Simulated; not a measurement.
Reactions of `[OH][GeH2][GeH2][F]`.

Isolated molecules relaxed with PBE0-D4/def2-TZVP; ΔE leaves out vibrations. CCSD(T)/CBS is the MP2 limit (def2-TZVPP, def2-QZVPP) plus CCSD(T) − MP2 in def2-TZVPP, frozen cores. This one scheme is used for every species. DFT in def2-TZVPP. B3LYP here is the variant with VWN-RPA as its local correlation; programs differ in this. def2 core potentials past Kr. For Br, Ga, Ge, I, Te outer-core shells are correlated without core-valence functions, which leaves a few kJ/mol of doubt a bond. Scalar relativity is left out up to krypton. One conformer a species, not always the lowest.

```json
{"reaction": "`[OH][GeH2][GeH2][F]` + HI → `[OH][GeH2][I]` + `[F][GeH3]`", "ωB97M-V (kJ/mol)": "-70", "B3LYP-D4 (kJ/mol)": "-67", "B2PLYP (kJ/mol)": "-71", "MP2/CBS(def2) (kJ/mol)": "-81", "CCSD(T)/CBS(def2) (kJ/mol)": "-71"}
{"reaction": "`[OH][GeH2][GeH2][F]` + `BO[SiH2]C` → `C[SiH2][GeH2][OH]` + `B[O][GeH2][F]`", "ωB97M-V (kJ/mol)": "64", "B3LYP-D4 (kJ/mol)": "65", "B2PLYP (kJ/mol)": "63", "MP2/CBS(def2) (kJ/mol)": "62", "CCSD(T)/CBS(def2) (kJ/mol)": "60"}
{"reaction": "`[OH][GeH2][GeH2][F]` + H₂Te → `[OH][GeH2][TeH]` + `[F][GeH3]`", "ωB97M-V (kJ/mol)": "-48", "B3LYP-D4 (kJ/mol)": "-47", "B2PLYP (kJ/mol)": "-50", "MP2/CBS(def2) (kJ/mol)": "-62", "CCSD(T)/CBS(def2) (kJ/mol)": "-52"}
{"reaction": "`[OH][GeH2][GeH2][F]` + `[CH3][GaH2]` → `[CH3][GaH][GeH2][F]` + `[OH][GeH3]`", "ωB97M-V (kJ/mol)": "-15", "B3LYP-D4 (kJ/mol)": "-16", "B2PLYP (kJ/mol)": "-17", "MP2/CBS(def2) (kJ/mol)": "-17", "CCSD(T)/CBS(def2) (kJ/mol)": "-18"}
{"reaction": "`[OH][GeH2][GeH2][F]` + HBr → `[F][GeH2][Br]` + `[OH][GeH3]`", "ωB97M-V (kJ/mol)": "-64", "B3LYP-D4 (kJ/mol)": "-58", "B2PLYP (kJ/mol)": "-64", "MP2/CBS(def2) (kJ/mol)": "-67", "CCSD(T)/CBS(def2) (kJ/mol)": "-62"}
{"reaction": "`[OH][GeH2][GeH2][F]` + `[NH2][AlH2]` → `[NH2][AlH][GeH2][F]` + `[OH][GeH3]`", "ωB97M-V (kJ/mol)": "-4", "B3LYP-D4 (kJ/mol)": "-4", "B2PLYP (kJ/mol)": "-5", "MP2/CBS(def2) (kJ/mol)": "-4", "CCSD(T)/CBS(def2) (kJ/mol)": "-7"}
{"reaction": "`[OH][GeH2][GeH2][F]` + NH₃ → `[NH2][GeH2][OH]` + `[F][GeH3]`", "ωB97M-V (kJ/mol)": "11", "B3LYP-D4 (kJ/mol)": "18", "B2PLYP (kJ/mol)": "10", "MP2/CBS(def2) (kJ/mol)": "7", "CCSD(T)/CBS(def2) (kJ/mol)": "10"}
```

Largest T1 diagnostic: 0.013, for `B[O][GeH2][F]`.

Wall times of runs on species here (2 to 12 atoms): PBE0-D4/def2-TZVPP single point (18 runs), 0.25 to 11 s each; B97M-V/def2-TZVPP single point (16 runs), 0.9 to 17 s each; wB97M-V/def2-TZVPP single point (18 runs), 0.95 to 29 s each; MP2/def2-QZVPP single point (12 runs), 8.5 to 60 s each; PBE0-D4/def2-TZVP relaxation (18 runs), 1.4 s to 4 min each; PBE0-D4/def2-TZVP vibrational analysis (16 runs), 1.5 s to 5.6 min each. They ran on 2 to 4 threads of various AMD EPYC, Arm Neoverse and Intel Xeon processors (where recorded). Some hosts were shared with other jobs. The program was a development build.
